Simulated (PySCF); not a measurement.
Metal–ligand bonds in Cd(F)1–Y. All species are isolated molecules in the gas phase. One relaxed conformer stands for each flexible species; it need not be the lowest. Multiplicities are imposed; where one is given, others were not computed. Strings in code marks are SMILES.

The HOMO–LUMO gap from two functionals at the same geometries (BP86-D3(BJ)/def2-SVP), both in PySCF: PBE-D3(BJ)/def2-TZVP and B3LYP-D3(BJ)/def2-TZVP. B3LYP has the VWN-RPA correlation part, as in Gaussian. 

```csv
species,PBE-D3(BJ)/def2-TZVP (eV),B3LYP-D3(BJ)/def2-TZVP (eV)
Y = Cl,4.38,6.09
Y = F,4.74,6.95
Y = Br ([Cd(F)(Br)]),4.06,5.63
Y = OH ([Cd(F)(OH)]),3.94,5.90
Y = CH3 ([Cd(F)(CH3)]),5.65,7.07
Y = N(CH3)2 ([Cd(F)(N(CH3)2)]),2.64,4.24
```

Over these rows, drawn at random from the members with no instability flagged (it was tested for open shells, ions and some series alone), PBE minus B3LYP-D3(BJ): mean -1.75 eV, from -2.22 eV to -1.43 eV.
